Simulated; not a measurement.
Question: The americium ion Am2+, [Rn] 5f7. All-electron calculation, non-relativistic Kohn-Sham, LDA (Slater exchange, Perdew-Wang correlation), spin-polarised, spherical densities, point nucleus. Program: a radial shooting solver on a logarithmic mesh with Libxc functionals. Every spin shell is full or empty, so the densities are truly spherical. Functionals are evaluated on that one density, not self-consistently. Rank these orbital-free kinetic functionals by their error against the exact value of the orbitals, and give that value: Thomas-Fermi, TF + vW/5, revAPBEK, Thakkar, Pearson, LKT, DePristo-Kress, Ernzerhof.

Answer: Exact: 27681.9 hartree. From best to worst, with 100 (|E| - |E exact|)/|E exact| (equal figures are ties): revAPBEK +0.18, DePristo-Kress -0.19, Ernzerhof -0.45, Pearson -0.78, Thakkar -0.81, TF + vW/5 +2.33, Thomas-Fermi -4.35, LKT +14.92.

Timing: the run behind this needed 0.45 s on one thread (processor not recorded).
